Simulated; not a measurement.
Reactions of `CBO[SiH](N)F`.

Gas-phase electronic energies from the program, PBE0-D4/def2-TZVP geometries. CCSD(T)/CBS adds triple-zeta CCSD(T) − MP2 to the extrapolated MP2 energy (def2 sets, frozen cores). This one scheme is used for every species. DFT in def2-TZVPP. For Ge outer-core shells are correlated without core-valence functions, which leaves a few kJ/mol of doubt a bond. Scalar relativity is left out up to krypton. Each species was taken in one conformer, which may not be the lowest.

| reaction | CCSD(T)/CBS(def2) (kcal/mol) |
| --- | --- |
| `CBO[SiH](N)F` + disilane → `N[SiH](F)[SiH2][SiH3]` + `CBO` | ? |
| `CBO[SiH](N)F` + `BS` → `BSBC` + `N[SiH](O)F` | 16.1 |
| `CBO[SiH](N)F` + dimethylamine → `CBN(C)C` + `N[SiH](O)F` | -3.4 |
| `CBO[SiH](N)F` + NH₃ → `N[SiH](N)F` + `CBO` | ? |
| `CBO[SiH](N)F` + `[SH][GeH3]` → `CB[S][GeH3]` + `N[SiH](O)F` | 9.9 |
| `CBO[SiH](N)F` + H–F → `CBF` + `N[SiH](O)F` | -2.2 |
| `CBO[SiH](N)F` + `N[SiH](O)S` → `N[Si@H](F)S[Si@@H](N)O` + `CBO` | 6.5 |
| `CBO[SiH](N)F` + dimethylamine → `CN(C)[SiH](N)F` + `CBO` | 8.2 |
| `CBO[SiH](N)F` + `N[SiH](F)S` → `N[Si@@H](F)S[Si@@H](N)F` + `CBO` | 9.0 |
| `CBO[SiH](N)F` + `[SiH3]N[SiH3]` → `CBN([SiH3])[SiH3]` + `N[SiH](O)F` | ? |

Question: Fill in the missing values. (An estimate is asked.)

Answer: the program gave: `CBO[SiH](N)F` + disilane → `N[SiH](F)[SiH2][SiH3]` + `CBO`: +27.1 kcal/mol; `CBO[SiH](N)F` + NH₃ → `N[SiH](N)F` + `CBO`: +8.9 kcal/mol; `CBO[SiH](N)F` + `[SiH3]N[SiH3]` → `CBN([SiH3])[SiH3]` + `N[SiH](O)F`: +4.6 kcal/mol.

Largest T1 diagnostic: 0.015, for `BS`.

Wall times of runs on species here (2 to 15 atoms): PBE0-D4/def2-TZVPP single point (22 runs), 0.15 to 19 s each on 2 to 4 threads, plus one NVIDIA H100 GPU for 5 of the runs; PBE0-D4/def2-TZVP vibrational analysis (17 runs), 1.2 s to 3.5 min each on 2 threads, plus one NVIDIA H100 GPU for 3 of the runs. They ran on various AMD EPYC, Arm Neoverse and Intel Xeon processors (where recorded). Some hosts and some GPUs were shared, so the times are rough. The program was a development build.
